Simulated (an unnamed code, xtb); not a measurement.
# C5H5NO3: 8 structures ranked

8 gas-phase structures of C5H5NO3, from a drawn sample of its isomers (lower ones may exist). Each was relaxed with GFN2-xTB; where two conformers were screened, the lower at r2SCAN-D4/def2-SVP is listed:

A. `CC(=O)Oc1ccno1`, a singlet
B. `COC(=O)c1ncco1`, a singlet
C. `C[C@@H]1OC(=O)O[C@@H]1C#N`, a singlet
D. `COC(=O)c1cocn1`, a singlet
E. `CC(=O)Oc1cnco1`, a singlet
F. `CC(=O)OC(=O)CC#N`, a singlet
G. `Cc1conc1C(=O)O`, a singlet
H. `COC(=O)c1cnoc1`, a singlet

Question: Which do you expect lowest at r2SCAN-D4/def2-SVP, and how would the others follow?

Answer: Calculated order at r2SCAN-D4/def2-SVP: F (0.0), D (2.9), E (5.9), B (12.5), C (16.7), G (56.3), H (99.6), A (100.3) kJ/mol. Less than 1 kcal/mol parts F and D; D and E; H and A, so the order within those pairs means little.

Energies above the lowest of each column, in kJ/mol; the last columns are at B3LYP-D3(BJ)/def2-SVP geometries and were run for some of them only (a dash: not run or not comparable):

```json
{"structure": "F", "GFN2-xTB": "114.3", "HF/STO-3G": "102.6", "r2SCAN-D4/def2-SVP": "0.0", "B3LYP-D3(BJ)/def2-SVP": "0.0", "CCSD(T)/def2-SVP + ΔMP2/def2-TZVPP": "0.0"}
{"structure": "D", "GFN2-xTB": "19.9", "HF/STO-3G": "99.2", "r2SCAN-D4/def2-SVP": "2.9", "B3LYP-D3(BJ)/def2-SVP": "19.7", "CCSD(T)/def2-SVP + ΔMP2/def2-TZVPP": "37.5"}
{"structure": "E", "GFN2-xTB": "0.0", "HF/STO-3G": "81.1", "r2SCAN-D4/def2-SVP": "5.9", "B3LYP-D3(BJ)/def2-SVP": "23.1", "CCSD(T)/def2-SVP + ΔMP2/def2-TZVPP": "44.9"}
{"structure": "B", "GFN2-xTB": "29.6", "HF/STO-3G": "106.0", "r2SCAN-D4/def2-SVP": "12.5", "B3LYP-D3(BJ)/def2-SVP": "31.5", "CCSD(T)/def2-SVP + ΔMP2/def2-TZVPP": "50.8"}
{"structure": "C", "GFN2-xTB": "49.2", "HF/STO-3G": "0.0", "r2SCAN-D4/def2-SVP": "16.7", "B3LYP-D3(BJ)/def2-SVP": "22.1", "CCSD(T)/def2-SVP + ΔMP2/def2-TZVPP": "12.6"}
{"structure": "G", "GFN2-xTB": "105.4", "HF/STO-3G": "144.3", "r2SCAN-D4/def2-SVP": "56.3", "B3LYP-D3(BJ)/def2-SVP": "–", "CCSD(T)/def2-SVP + ΔMP2/def2-TZVPP": "–"}
{"structure": "H", "GFN2-xTB": "125.4", "HF/STO-3G": "145.1", "r2SCAN-D4/def2-SVP": "99.6", "B3LYP-D3(BJ)/def2-SVP": "–", "CCSD(T)/def2-SVP + ΔMP2/def2-TZVPP": "–"}
{"structure": "A", "GFN2-xTB": "108.4", "HF/STO-3G": "127.0", "r2SCAN-D4/def2-SVP": "100.3", "B3LYP-D3(BJ)/def2-SVP": "–", "CCSD(T)/def2-SVP + ΔMP2/def2-TZVPP": "–"}
```

CCSD(T)/def2-SVP + ΔMP2/def2-TZVPP puts F lowest of those it was run on; GFN2-xTB picks E, HF/STO-3G picks C. CCSD(T)/def2-SVP + ΔMP2/def2-TZVPP orders those it was run on as F (0.0), C (12.6), D (37.5), E (44.9), B (50.8) kJ/mol. Some further structures that were screened fall inside this span and aren't listed. Flexible structures stand in one conformer each, not always the lowest. F keeps a small imaginary mode. Frequencies (GFN2-xTB) were run for B, C, D, E, F alone. The ΔMP2 step shifts differences by up to 15.8 kJ/mol, which makes them less sure. ΔMP2 is the change of the MP2 energy from the smaller to the larger basis.

Over these structures GFN2-xTB departs from r2SCAN-D4/def2-SVP by 24.8 kJ/mol on average once a common shift is removed. The r2SCAN-D4/def2-SVP energy: about 2 s on a shared host (unnamed code).

Hardware for the timed runs behind this: 4 threads of Arm Neoverse V1. The machines were shared with other jobs. The unnamed code was a development build.
